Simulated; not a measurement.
Am II, configuration [Rn] 5f7 7s1. Calculated with a radial shooting solver on a logarithmic mesh with Libxc functionals: Dirac Kohn-Sham, PBE, spin-unpolarised, spherical densities, point nucleus; open shells are shared between the two j in proportion to 2j + 1.

Unscreened Slater integrals over Kohn-Sham orbitals (cm^-1). Large and small components are both included.

F0(5f7/2,5f7/2): 147500
F2(5f7/2,5f7/2): 70992
F4(5f7/2,5f7/2): 45642
F6(5f7/2,5f7/2): 33263
F0(5f7/2,7s1/2): 66599
G3(5f7/2,7s1/2): 4897.4
F0(5f7/2,5f5/2): 150220
F2(5f7/2,5f5/2): 72480
F4(5f7/2,5f5/2): 46656
G2(5f7/2,5f5/2): 72386
G4(5f7/2,5f5/2): 46609
G6(5f7/2,5f5/2): 33990
F0(5f7/2,6p3/2): 120790
F2(5f7/2,6p3/2): 53514
G2(5f7/2,6p3/2): 37196
G4(5f7/2,6p3/2): 26895
F0(7s1/2,7s1/2): 53127
F0(7s1/2,5f5/2): 66860
G3(7s1/2,5f5/2): 4477.2
F0(7s1/2,6p3/2): 64731
G1(7s1/2,6p3/2): 8027.4
F0(5f5/2,5f5/2): 153060
F2(5f5/2,5f5/2): 74105
F4(5f5/2,5f5/2): 47778
F0(5f5/2,6p3/2): 122200
F2(5f5/2,6p3/2): 53337
G2(5f5/2,6p3/2): 35950
G4(5f5/2,6p3/2): 26175
F0(6p3/2,6p3/2): 108810
F2(6p3/2,6p3/2): 59249

Time and hardware: the run behind this took 0.23 s on one thread (processor not recorded).
